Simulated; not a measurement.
Results of a calculation; reference values are marked as such.
Exchange energies: the exact (Fock) value of the Kohn-Sham orbitals and density-functional approximations, in hartree. Species: Hf68+ [He] 2s2; Al3+ [Ne]; Lr2+ [Rn] 5f14 7s1; He+ 1s1. Level of theory: non-relativistic Kohn-Sham, r2SCAN, spin-polarised, spherical densities, point nucleus; meta-GGA in the generalised Kohn-Sham scheme (a radial shooting solver on a logarithmic mesh with Libxc functionals). Every spin shell is full or empty, so the densities are truly spherical. Functionals are evaluated on that one density, not self-consistently.

exact: Hf68+ -58.3890; Al3+ -17.4302; Lr2+ -519.571; He+ -0.622956
LDA: Hf68+ -51.170; Al3+ -15.922; Lr2+ -502.07; He+ -0.53462
B88: Hf68+ -58.341; Al3+ -17.420; Lr2+ -519.94; He+ -0.61811
revPBE: Hf68+ -58.539; Al3+ -17.406; Lr2+ -518.32; He+ -0.61970
RPBE: Hf68+ -58.716; Al3+ -17.432; Lr2+ -518.46; He+ -0.62107
PW91: Hf68+ -58.056; Al3+ -17.384; Lr2+ -519.86; He+ -0.61244
OPTX: Hf68+ -58.388; Al3+ -17.426; Lr2+ -531.06; He+ -0.61966
WC: Hf68+ -56.715; Al3+ -17.112; Lr2+ -516.78; He+ -0.59834
B86b: Hf68+ -58.366; Al3+ -17.429; Lr2+ -519.56; He+ -0.61649
EV93: Hf68+ -60.905; Al3+ -17.698; Lr2+ -516.73; He+ -0.64684
APBE: Hf68+ -58.765; Al3+ -17.520; Lr2+ -520.68; He+ -0.62018
revTPSS: Hf68+ -58.591; Al3+ -17.370; Lr2+ -515.08; He+ -0.62323
SCAN: Hf68+ -58.112; Al3+ -17.487; Lr2+ -519.60; He+ -0.62329
r2SCAN: Hf68+ -58.052; Al3+ -17.451; Lr2+ -518.44; He+ -0.62329
MVS: Hf68+ -57.909; Al3+ -17.410; Lr2+ -519.84; He+ -0.62333

Time and hardware: 4 timed runs behind this took 0.12 to 0.75 s of wall time each, on one thread (processor not recorded).
